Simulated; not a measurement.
Reactions of `C[SiH]1[O][AlH]1`.

Computed with an electronic-structure code on PBE0-D4/def2-TZVP structures; ΔE is electronic, products minus reactants. CCSD(T)/CBS adds triple-zeta CCSD(T) − MP2 to the extrapolated MP2 energy (def2 sets, frozen cores). This one scheme is used for every species, atoms too. Open shells (•) are unrestricted, without spin–orbit coupling. Spin–orbit coupling would lower the free atoms: a little for Al, C, O, Si. def2 core potentials past Kr. Bonds to Ge, Te are less sure, by a few kJ/mol each and by 10 to 20 or more in all where they break to atoms, as the def2 sets lack core-valence functions. Scalar relativity is left out up to krypton. One conformer a species, not always the lowest. Close contacts that the SMILES don't draw, and that count in the energies: H···Al 1.92 Å in `[SiH3][CH]1[AlH][GeH2]1`.

Problem. Order these by ΔE at CCSD(T)/CBS, lowest first. (Estimate.)
A. `C[SiH]1[O][AlH]1` + `[CH3][AlH][SH]` → `[CH3][AlH][S]C` + `[O]1[AlH][SiH2]1`
B. `C[SiH]1[O][AlH]1` → `[O]1[AlH][SiH2]1` + `[CH2]` (triplet)
C. `C[SiH]1[O][AlH]1` + `[SiH3][CH]1[AlH][GeH2]1` → `[SiH3][SiH]1[O][AlH]1` + `C[CH]1[AlH][GeH2]1`
D. `C[SiH]1[O][AlH]1` → Al• + C• + 5 H• + O• + Si•
E. `C[SiH]1[O][AlH]1` → `O[SiH]1[CH2][AlH]1`
F. `C[SiH]1[O][AlH]1` + `BCC(O)[SiH3]` → `C[SiH]1[O][Al]1[OH]` + `BCC[SiH3]`
G. `C[SiH]1[O][AlH]1` + `O[SiH2][SiH](O)Cl` → `[O]1[AlH][SiH2]1` + `C[Si@@H](O)[Si@H](O)Cl`
H. `C[SiH]1[O][AlH]1` + `NB(O)[TeH]` → `C[SiH]1[O][Al]1[TeH]` + `NBO`

Solution. F (-2.39 eV), H (-0.98 eV), G (0.00 eV), A (+0.73 eV), C (+1.08 eV), E (+1.43 eV), B (+5.01 eV), D (+32.28 eV).

Largest T1 diagnostic: 0.018, for Al•.

Wall-clock times of runs on species here (3 to 14 atoms): PBE0-D4/def2-TZVP relaxation (17 runs), 2.4 s to 2 min each on 2 to 4 threads, plus one NVIDIA H100 GPU for one of the runs; PBE0-D4/def2-TZVP vibrational analysis (9 runs), 1.9 s to 4.1 min each on 2 threads. They ran on various AMD EPYC, Arm Neoverse and Intel Xeon processors (where recorded). Some hosts and some GPUs were shared, and the program was a development build.
